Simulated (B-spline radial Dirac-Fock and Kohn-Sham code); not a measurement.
**Successive ionisation energies of bohrium: Dirac-Fock against NIST**

Calculated with an atomic code on a B-spline grid, using Dirac-Fock energy differences between relaxed states, corrected for Breit and QED terms. Each value is the difference of the configuration-average energies of two neighbouring ions in their tabulated ground configurations. The model has no electron correlation. NIST's values refer to the lowest levels; many for high charge states are themselves semi-empirical or theoretical. Where a p, d or f shell is open in either ion the computed value averages over both j values and all terms, while the table refers to the lowest levels; that difference holds spin-orbit splitting (largest in heavy or highly charged ions), term energies where several electrons share open shells, and correlation, and it can reach 10 % or more.

```
   ion  configuration  computed (eV)    NIST (eV)         kind  NIST − computed (eV)
 Bh⁹¹⁺   [Ne] 3s2 3p4        15079.1  14300 ± 300  theoretical               -779.05
 Bh⁹²⁺   [Ne] 3s2 3p3        15285.8  14500 ± 400  theoretical               -785.80
 Bh⁹³⁺   [Ne] 3s2 3p2        15493.7  17000 ± 400  theoretical              +1506.34
 Bh⁹⁴⁺   [Ne] 3s2 3p1        15702.6  17300 ± 400  theoretical              +1597.37
 Bh⁹⁵⁺       [Ne] 3s2        17751.3  17700 ± 400  theoretical                -51.35
 Bh⁹⁶⁺       [Ne] 3s1        17977.7  18000 ± 400  theoretical                +22.30
 Bh⁹⁷⁺   [He] 2s2 2p6        38054.7  35200 ± 400  theoretical              -2854.71
 Bh⁹⁸⁺   [He] 2s2 2p5        38625.8  35700 ± 500  theoretical              -2925.79
 Bh⁹⁹⁺   [He] 2s2 2p4        39201.2  36300 ± 500  theoretical              -2901.17
Bh¹⁰⁰⁺   [He] 2s2 2p3        39780.9  36800 ± 500  theoretical              -2980.87
Bh¹⁰¹⁺   [He] 2s2 2p2        40364.9  46100 ± 500  theoretical              +5735.09
Bh¹⁰²⁺   [He] 2s2 2p1        40953.3  46900 ± 500  theoretical              +5946.71
Bh¹⁰⁵⁺            1s2       187262.2  187260 ± 12  theoretical                 -2.24
Bh¹⁰⁶⁺            1s1       190318.3  190329 ± 12  theoretical                +10.70
```
